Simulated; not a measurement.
Values are calculated unless marked as measured or tabulated.
Species: Lu70+. Configuration: 1s0.75 2p0.25 (fractional occupations, a model configuration). Level of theory: scalar-relativistic Kohn-Sham, TASK exchange with Perdew-Wang LDA correlation, spin-polarised, spherical densities, finite nucleus; open shells are filled with parallel spins first (spin-orbit coupling, left out, can overturn this in heavy ions); meta-GGA in the generalised Kohn-Sham scheme; Fermi nuclear charge, rms radius 5.37 fm (a radial shooting solver on a logarithmic mesh with Libxc functionals).

Unscreened Slater integrals over Kohn-Sham orbitals (hartree). They are taken over the spin-up orbitals.

integral    value
F0(2p,2p)  13.525
F2(2p,2p)  6.4462
F0(2p,1s)  18.292
G1(2p,1s)  3.7587
F0(1s,1s)  49.715

Derived for the open shells (J is the average intra-shell exchange parameter used in DFT+U). 2p: J = F2/5 = 1.289 hartree.

The run behind this needed 0.05 s of wall time on one thread (processor not recorded).
